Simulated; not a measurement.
All-electron atom: Ra+ in [Rn] 7s1. All-electron calculation, scalar-relativistic Kohn-Sham, Slater X-alpha with alpha = 0.662, spin-polarised, spherical densities, finite nucleus; open shells are filled with parallel spins first (spin-orbit coupling, left out, can overturn this in heavy ions); Fermi nuclear charge, rms radius 5.7211 fm. Program: a radial shooting solver on a logarithmic mesh with Libxc functionals.

Normalised radial functions P(r) = r R(r), r in bohr:

r	6p down	7s down
0.0005686	0.0006	0.0134
0.0006673	0.0008	0.0150
0.0007831	0.0011	0.0168
0.000919	0.0014	0.0187
0.001078	0.0018	0.0208
0.001266	0.0024	0.0231
0.001485	0.0031	0.0255
0.001743	0.0040	0.0280
0.002045	0.0051	0.0306
0.0024	0.0066	0.0332
0.002816	0.0085	0.0357
0.003305	0.0109	0.0381
0.003879	0.0140	0.0401
0.004552	0.0180	0.0417
0.005341	0.0229	0.0425
0.006268	0.0291	0.0422
0.007415	0.0370	0.0405
0.008701	0.0463	0.0371
0.01021	0.0573	0.0316
0.01198	0.0700	0.0238
0.01406	0.0843	0.0135
0.0165	0.0996	0.0008
0.01937	0.1150	-0.0139
0.02273	0.1288	-0.0295
0.02667	0.1388	-0.0446
0.0313	0.1420	-0.0569
0.03673	0.1350	-0.0638
0.0431	0.1142	-0.0623
0.05058	0.0773	-0.0503
0.05935	0.0241	-0.0269
0.06965	-0.0414	0.0059
0.08174	-0.1103	0.0428
0.09592	-0.1678	0.0746
0.1126	-0.1962	0.0904
0.1321	-0.1787	0.0808
0.155	-0.1077	0.0424
0.1819	0.0085	-0.0177
0.2135	0.1412	-0.0811
0.2505	0.2464	-0.1221
0.294	0.2778	-0.1181
0.345	0.2079	-0.0617
0.4048	0.0448	0.0320
0.4751	-0.1642	0.1274
0.5575	-0.3449	0.1818
0.6542	-0.4231	0.1640
0.7678	-0.3550	0.0706
0.901	-0.1464	-0.0697
1.057	0.1490	-0.2060
1.251	0.4655	-0.2874
1.468	0.6947	-0.2707
1.722	0.8065	-0.1579
2.021	0.7938	0.0253
2.372	0.6824	0.2339
2.784	0.5177	0.4171
3.267	0.3463	0.5345
3.833	0.2029	0.5667
4.498	0.1029	0.5201
5.279	0.0446	0.4206
6.195	0.0162	0.3012
7.27	0.0048	0.1905
8.531	0.0011	0.1052
10.01	0.0002	0.0499
11.75	0.0000	0.0198
13.79	0.0000	0.0064

6p down: eigenvalue -20.872 eV, 4 radial nodes at r = 0.0631, 0.180, 0.419, 0.979 bohr, <r> = 2.08 bohr, 90 % of the charge inside 3.01 bohr. 7s down (empty): eigenvalue -6.160 eV, 6 radial nodes at r = 0.0167, 0.0678, 0.174, 0.385, 0.835, 1.98 bohr, <r> = 4.29 bohr, 90 % of the charge inside 6.22 bohr.

Time and hardware: the calculation behind this needed 0.32 s of wall time on one thread (processor not recorded).
